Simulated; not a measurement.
The cluster B2C4, relaxed as a singlet with RKS r2SCAN-D4/def2-SVP, starting from the GFN1-xTB geometry. Force threshold 0.02 eV/Å.

The restricted singlet is unstable towards broken spin symmetry at other levels; at r2SCAN-D4/def2-SVP this wasn't settled. The structure comes from a short search, and lower isomers may exist.

Start:

```
atom   x (Å)   y (Å)   z (Å)
  B1  -0.502  -0.424   0.221
  B2   2.355   2.145  -1.098
  C3   1.675   0.894  -0.639
  C4  -2.592  -1.787   1.089
  C5  -1.581  -1.163   0.670
  C6   0.645   0.335  -0.244
```

Question: Estimate the energy that the relaxation releases and the steps that it takes.

Answer: 2.2 kcal/mol, in 6 steps; 7 s on 4 threads of Arm Neoverse V2 on a shared host. No frequencies were taken in this run, so the end may be a saddle point.

Question: Does the start keep its bonding?

Answer: By distances, no bond broke or formed. The bond that changes most is B2–C3, from 1.50 to 1.56 Å (atoms count from 1).

Question: Predict the relaxed structure.

Answer: 
```xyz
6

B    -0.5311   -0.4314    0.2359
B     2.5554    2.1161   -1.1443
C     1.5793    1.0137   -0.6431
C    -2.6076   -1.8754    1.1061
C    -1.6024   -1.1801    0.6856
C     0.6063    0.3571   -0.2401
```
Bond lengths: 3 × B–C 1.38 to 1.56 Å; 2 × C–C 1.24 to 1.29 Å.
